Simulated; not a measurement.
Results of a calculation; reference values are marked as such.
Trend from Tl to U: ionisation energy by Delta-SCF between NIST ground configurations, and size. Code: a radial shooting solver on a logarithmic mesh with Libxc functionals. Model: Dirac Kohn-Sham, PBEsol, spin-unpolarised, spherical densities, finite nucleus; open shells are shared between the two j in proportion to 2j + 1; Fermi nuclear charge, rms radius of each element as measured or else 0.836 A^(1/3) + 0.57 fm.

| species | configuration | IE (eV) | NIST (eV) | kind | -e(HOMO) (eV) | outermost | <r> outermost (bohr) |
|---|---|---|---|---|---|---|---|
| Tl | [Hg] 6p1 | 5.257 | 6.108 | exp. | 2.093 (6p3/2) | 6p3/2 | 4.00 |
| Pb | [Hg] 6p2 | 6.723 | 7.417 | exp. | 3.131 (6p3/2) | 6p3/2 | 3.51 |
| Bi | [Hg] 6p3 | 8.098 | 7.286 | exp. | 4.088 (6p3/2) | 6p3/2 | 3.18 |
| Po | [Hg] 6p4 | 9.428 | 8.418 | exp. | 5.009 (6p3/2) | 6p3/2 | 2.94 |
| At | [Hg] 6p5 | 10.738 | 9.318 | exp. | 5.912 (6p3/2) | 6p3/2 | 2.75 |
| Rn | [Rn] | 12.043 | 10.749 | exp. | 6.808 (6p3/2) | 6p3/2 | 2.59 |
| Fr | [Rn] 7s1 | 3.968 | 4.073 | exp. | 2.172 (7s1/2) | 7s1/2 | 5.49 |
| Ra | [Rn] 7s2 | 5.465 | 5.278 | exp. | 3.304 (7s1/2) | 7s1/2 | 4.72 |
| Ac | [Rn] 6d1 7s2 | 5.144 | 5.380 | exp. | 2.124 (6d5/2) | 7s1/2 | 4.33 |
| Th | [Rn] 6d2 7s2 | 6.224 | 6.307 | exp. | 2.902 (6d5/2) | 7s1/2 | 4.05 |
| Pa | [Rn] 5f2 6d1 7s2 | 5.423 | 5.9 | semi-emp. | 1.983 (5f7/2) | 7s1/2 | 4.12 |
| U | [Rn] 5f3 6d1 7s2 | 5.446 | 6.194 | exp. | 2.174 (6d5/2) | 7s1/2 | 4.05 |

Reference values: NIST Atomic Spectra Database (exp. = measured, semi-emp. = semi-empirical, theory = theoretical value adopted there). Spin polarisation and multiplet splitting are left out, so open shells lie too high by an amount that depends on their filling. Sharing an open shell by 2j + 1 raises it above the true ground level by a part of the spin-orbit splitting, which enters the differences from NIST.

Beside tabulated values, note that spin-unpolarised runs miss the spin-polarisation part of the exchange energy of open shells.

Cost: 24 timed runs behind this needed 0.21 to 0.28 s of wall time each (median 0.23 s), on one thread (processor not recorded).
